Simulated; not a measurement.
```yaml
crystal:
  periodic: [false, false, false]
  atoms:
    - {symbol: Zr, position_ang: [-0.365571, -0.307755, -0.154238]}
    - {symbol: C, position_ang: [1.337284, -1.223257, -1.263387]}
    - {symbol: C, position_ang: [-2.283523, -1.077055, -0.990263]}
    - {symbol: C, position_ang: [-0.202026, -0.947019, 1.972510]}
    - {symbol: N, position_ang: [-0.224294, 1.732661, -0.263538]}
    - {symbol: Si, position_ang: [1.208645, 2.518550, 0.377279]}
    - {symbol: H, position_ang: [2.112868, -1.599079, -0.557575]}
    - {symbol: H, position_ang: [1.841762, -0.536161, -1.976940]}
    - {symbol: H, position_ang: [0.965628, -2.099452, -1.845018]}
    - {symbol: H, position_ang: [-2.581463, -0.535618, -1.917231]}
    - {symbol: H, position_ang: [-3.120463, -0.979535, -0.261791]}
    - {symbol: H, position_ang: [-2.199099, -2.155956, -1.255502]}
    - {symbol: H, position_ang: [-1.025994, -1.665989, 2.193518]}
    - {symbol: H, position_ang: [0.759626, -1.485006, 2.138395]}
    - {symbol: H, position_ang: [-0.260022, -0.127565, 2.720818]}
    - {symbol: H, position_ang: [-0.940443, 2.352221, -0.665756]}
    - {symbol: H, position_ang: [1.984504, 3.291874, -0.659844]}
    - {symbol: H, position_ang: [0.918687, 3.453517, 1.525177]}
    - {symbol: H, position_ang: [2.073892, 1.390642, 0.883365]}
basis:
  gaussian: {orbitals: def2-SVP}
hamiltonian: {xc: {name: HF}}
correlation: {active_space: {window: {electrons: 6, orbitals: 2}}}
scf: {omitted_lower_state_checks: [starts]}
output: {forces: true}
```

```sh
$ dft run in.yaml --threads 4 --pin off --events-out ev --progress --plain --max-ram 4787MiB
```

Q: Predict how the program answers.

A: The run stopped with an error. The active space doesn't fit the electrons.
```
Functional definition: HF
1756 factors; integrals over basis functions are off by at most 1.2e-3 eV
mean field evaluation 1: about -13895.1125 eV, gradient 5.3e1 eV
mean field evaluation 2: about -13895.1175 eV, gradient 5.2e1 eV
mean field evaluation 4: about -13902.1485 eV, gradient 5.3e0 eV
mean field evaluation 8: about -13902.2527 eV, gradient 4.2e-1 eV
mean field -13902.25381290 eV, -510.8984043380 hartree, gradient 3.1e-6 eV, S^2 0.000000; 0 other end points of the search recorded, 0 dependent functions left out
reference -13902.25381290 eV, -510.8984043380 hartree; 32, 32 occupied and 138, 138 virtual orbitals, 1756 factors
Error: 6 electrons in 2 orbitals form no window around the highest filled level of the reference
```

The run behind this (19 atoms in its input) lasted 1 s of wall time on 4 threads of Intel Xeon 6975P-C. The host was shared with other jobs. The program was a development build.
